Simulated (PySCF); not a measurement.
From a computed spectrum to the compound

A species of 13 atoms with charge 2 has these harmonic modes (PBE0, small Gaussian bases with core potentials, PySCF 2.14.0):

| cm⁻¹ | km/mol | symmetry |
| --- | --- | --- |
| 140 | 2.2 | e1 |
| 140 | 2.2 | e1 |
| 173 | 10.7 | a1 |
| 398 | 0.0 | e2 |
| 398 | 0.0 | e2 |
| 607 | 0.0 | e2 |
| 607 | 0.0 | e2 |
| 672 | 0.0 | b1 |
| 762 | 126.0 | a1 |
| 929 | 2.0 | e1 |
| 929 | 2.0 | e1 |
| 1008 | 0.0 | b1 |
| 1008 | 7.3 | a1 |
| 1033 | 0.0 | e2 |
| 1033 | 0.0 | e2 |
| 1040 | 0.0 | b1 |
| 1055 | 3.8 | e1 |
| 1055 | 3.8 | e1 |
| 1178 | 0.0 | b2 |
| 1194 | 0.0 | e2 |
| 1194 | 0.0 | e2 |
| 1361 | 0.0 | a2 |
| 1385 | 0.0 | b2 |
| 1498 | 35.4 | e1 |
| 1498 | 35.4 | e1 |
| 1638 | 0.0 | e2 |
| 1638 | 0.0 | e2 |
| 3203 | 0.0 | b1 |
| 3209 | 0.0 | e2 |
| 3209 | 0.0 | e2 |
| 3217 | 52.0 | e1 |
| 3217 | 52.0 | e1 |
| 3222 | 2.8 | a1 |

Task: Which species is it, and in which structure?

Result: [Sm(C6H6)]2+ (singlet in the valence; each metal's 4f electrons, 6 of them, lie in its core potential, out of spins and levels):
```xyz
13

Sm    0.0000    0.0000   -0.8962
C     1.4065    0.0000    1.7408
C     0.7032    1.2180    1.7408
C    -0.7032    1.2180    1.7408
C    -1.4065    0.0000    1.7408
C    -0.7032   -1.2180    1.7408
C     0.7032   -1.2180    1.7408
H     2.5008    0.0000    1.7884
H     1.2504    2.1657    1.7884
H    -1.2504    2.1657    1.7884
H    -2.5008    0.0000    1.7884
H    -1.2504   -2.1657    1.7884
H     1.2504   -2.1657    1.7884
```
Ideal gas at 298.15 K and 1 bar: S = 350.9 J/(mol K), Cp = 103.2 J/(mol K), H − H(0 K) = 19.1 kJ/mol (rigid rotor, harmonic modes, spin degeneracy alone, that of the 4f electrons in the core included). An lcecp potential fixes the number of 4f electrons, so in runs with it no electron can move into or out of that shell.
 This is one of several that fit.

Run time: the PySCF run behind this (13 atoms in its input) took 2.2 min on 4 threads of Intel Xeon at 2.7 GHz. The host was shared, so the time is rough.
